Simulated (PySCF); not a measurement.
Al(H)3(SH2) (AlH5S), SMILES S.[AlH3] (of its parts, which are bonded in the computed structure), neutral, multiplicity 1.

Coordinates come from a PBE0-D3(BJ)/def2-TZVP optimisation.

These are HF/def2-TZVPD (PySCF) values and carry that method's errors.

Symmetry labels are those of the subgroup Cs that the program uses (full group Cs).

Computed valence orbital energies around the gap with their symmetry:
| orbital | symmetry | energy (eV) |
|---|---|---|
| HOMO−7 | A' | -86.19 |
| HOMO−6 | A' | -28.40 |
| HOMO−5 | A" | -17.52 |
| HOMO−4 | A' | -15.99 |
| HOMO−3 | A' | -14.66 |
| HOMO−2 | A' | -12.02 |
| HOMO−1 | A" | -11.02 |
| HOMO | A' | -10.96 |
| LUMO | A' | 0.94 |
| LUMO+1 | A" | 1.63 |
| LUMO+2 | A' | 1.71 |
| LUMO+3 | A' | 1.74 |
